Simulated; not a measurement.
Reactions of `CNB(F)[SiH2]Cl`.

Gas-phase electronic energies from the program, PBE0-D4/def2-TZVP geometries. CCSD(T)/CBS is the MP2 limit (def2-TZVPP, def2-QZVPP) plus CCSD(T) − MP2 in def2-TZVPP, frozen cores. This one scheme is used for every species, atoms too. DFT in def2-TZVPP. No spin–orbit coupling; open shells (•) take unrestricted orbitals. Spin–orbit coupling would lower the free atoms: a little for B, C, Cl, F, Si. Bonds to Ga are less sure, by a few kJ/mol each and by 10 to 20 or more in all where they break to atoms, as the def2 sets lack core-valence functions. Scalar relativity is left out up to krypton. Each species was taken in one conformer, which may not be the lowest. Close contacts that the SMILES don't draw, and that count in the energies: Cl···B 2.10 Å in `BC(F)(Cl)[SiH2]N`; Ga···S 2.62 Å in `S[CH2][GaH2]`; Ga···Cl 2.78 Å in `Cl[SiH2][CH2][GaH2]`.

| reaction | r2SCAN-D4 (kcal/mol) | HF/CBS(def2) (kcal/mol) | PBE0-D4 (kcal/mol) |
| --- | --- | --- | --- |
| `CNB(F)[SiH2]Cl` → `BC(F)(Cl)[SiH2]N` | 89.5 | 98.6 | 91.2 |
| `CNB(F)[SiH2]Cl` + `[SiH3][CH2][GaH2]` → `CNB(F)[SiH3]` + `[SiH3][CH2][GaH][Cl]` | -8.3 | -9.3 | -8.2 |
| `CNB(F)[SiH2]Cl` + `F[Si](F)(Cl)O[SiH3]` → `F[Si](F)(Cl)O[SiH2]Cl` + `CNB(F)[SiH3]` | -1.4 | 0.8 | -1.3 |
| `CNB(F)[SiH2]Cl` + NH₃ → `NB(F)[SiH2]Cl` + CH₃NH₂ | 3.3 | 1.3 | 3.2 |
| `CNB(F)[SiH2]Cl` + `FC(F)(F)S` → `CNB(F)S` + `FC(F)(F)[SiH2]Cl` | -22.0 | -24.3 | -20.9 |
| `CNB(F)[SiH2]Cl` + `S[CH2][GaH2]` → `Cl[SiH2][CH2][GaH2]` + `CNB(F)S` | -33.3 | -35.7 | -32.6 |
| `CNB(F)[SiH2]Cl` + `BNC` → `BN(C)[SiH2]Cl` + `CNBF` | -13.0 | -17.7 | -11.7 |
| `CNB(F)[SiH2]Cl` → B• + C• + Cl• + F• + 6 H• + N• + Si• | 1074.2 | 797.6 | 1073.4 |
| `CNB(F)[SiH2]Cl` + H–F → `CNB(F)F` + `[SiH3]Cl` | -36.2 | -45.4 | -33.5 |
| `CNB(F)[SiH2]Cl` + `FCCF` → `CNB(F)F` + `FCC[SiH2]Cl` | -55.5 | -58.6 | -53.9 |

**Question.** Give the CCSD(T)/CBS values in the same order. (Estimate.)

**Answer.** The program gave: 91.6, -8.1, -0.8, 3.7, -22.2, -33.0, -14.9, 1069.1, -34.3, -56.5 kcal/mol.

Largest T1 diagnostic: 0.014, for B•.

Wall-clock times of runs on species here (2 to 12 atoms): PBE0-D4/def2-TZVPP single point (23 runs), 0.15 to 5.5 s each on 2 to 4 threads, plus one NVIDIA H100 GPU for 3 of the runs; PBE0-D4/def2-TZVP vibrational analysis (16 runs), 1.2 s to 3.5 min each on 2 to 4 threads, plus one NVIDIA H100 GPU for one of the runs. They ran on various AMD EPYC, Arm Neoverse and Intel Xeon processors (where recorded). Some hosts and some GPUs were shared, and the program was a development build.
